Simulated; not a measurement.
Species: the barium ion Ba4+. Configuration: [Kr] 4d10 5s2 5p3.75 5d0.25 (fractional occupations, a model configuration). Calculated with a radial shooting solver on a logarithmic mesh with Libxc functionals: scalar-relativistic Kohn-Sham, AM05, spin-polarised, spherical densities, point nucleus; open shells are filled with parallel spins first (spin-orbit coupling, left out, can overturn this in heavy ions).

Radial electron density D(r) = 4 pi r^2 rho(r):

r (bohr),D(r) (e/bohr),spin D(r)
0.003761,19.84,-0.000101
0.005016,29.15,-0.0000283
0.00669,40.89,0.000287
0.008923,53.94,0.00125
0.0119,65.74,0.00380
0.01575,72.54,0.00954
0.021,72.16,0.0218
0.02801,66.55,0.0436
0.03736,64.59,0.0740
0.04983,74.91,0.0988
0.06646,91.56,0.0884
0.08794,94.08,0.0339
0.1173,77.61,0.00423
0.1564,69.86,0.106
0.2086,80.74,0.216
0.2783,70.80,0.0787
0.3712,37.93,0.0415
0.495,28.80,0.428
0.655,32.74,0.350
0.8736,21.45,-0.0209
1.165,9.713,0.849
1.554,5.943,1.90
2.073,3.078,1.39
2.765,0.7594,0.406
3.658,0.08382,0.0529
4.879,0.003677,0.00292

D(r) has 4 maxima, at r = 0.0179, 0.0793, 0.224, 0.629 bohr, and minima at 0.0345, 0.148, 0.461 bohr, inside which lie 1.96, 11.18, 28.93 electrons.

The run behind this took 0.27 s on one thread (processor not recorded).
